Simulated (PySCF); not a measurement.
Do core-level shifts follow atomic charges?

GeH10SSi3.
Z-matrix (Å and degrees, PBE0-D3(BJ)/def2-SVP geometry), rows numbered from 1:
```
Si
S   1  2.1497
Si  2  2.1626  1   99.75
Si  3  2.3458  2  109.32  1    61.30
Ge  4  2.3844  3  106.77  2    39.57
H   1  1.4894  2  106.03  3   175.42
H   1  1.4935  2  110.82  3    55.68
H   1  1.4935  2  111.10  3   -65.23
H   3  1.4959  2  110.59  1   -64.05
H   3  1.4931  2  104.61  1   178.47
H   4  1.4975  3  109.74  2   159.30
H   4  1.4963  3  111.05  2   -81.06
H   5  1.5408  4  110.37  3   167.73
H   5  1.5391  4  109.36  3    48.15
H   5  1.5374  4  110.47  3   -71.80
```

Binding energies: delta-SCF UKS SCAN, pcX-2 on the ionised atom, pcseg-1 elsewhere, spin-free X2C in PySCF 2.14.0. Charges: PBE0/pcSseg-1 ground-state density, for the ionised atom.

```tsv
atom	environment	Si 1s (eV)	Mulliken (e)	IAO (e)	Hirshfeld (e)	ESP (e)
Si4	SiH2 silicon	1845.98	+0.106	+0.138	+0.138	+0.144
Si3	SiH2 silicon	1846.64	+0.275	+0.387	+0.218	+0.207
Si1	SiH3 silicon	1847.08	+0.423	+0.516	+0.287	+0.296
```

Question: Give the correlation coefficient and slope of binding energy on charge for each scheme.

Answer: IAO: r = 1.00, slope 2.9 eV per e; Mulliken: r = 1.00, slope 3.5 eV per e; Hirshfeld: r = 1.00, slope 7.4 eV per e; ESP: r = 0.98, slope 7.0 eV per e. On 3 points no scheme stands out.

Question: The point-charge model writes a binding energy as kq + V + constant, with V the potential of the other atoms' charges at the site. What does it give with the Hirshfeld charges?

Answer: V = Σ 14.40 eV Å × q/r over all other atoms: -0.60 eV at Si4, -1.59 eV at Si3, -2.52 eV at Si1. Fitting binding energy − V to q gives k = 20.2 eV per e and leaves an rms residual of 0.02 eV, against 0.04 eV for the fit on q alone. The model has no term for differences in relaxation between sites.

The structure is a single PBE0-D3(BJ)/def2-SVP conformer in the gas phase; no vibrational or solvent corrections.

Timing: of two timed runs behind this (inputs of 15 atoms), the shorter needed 55 s of wall time and the longer 2.3 min, on one thread of Arm Neoverse N1. Of these: PBE0/pcSseg-1 NMR shielding, 55 s. The hosts were shared with other jobs, which can slow a run.
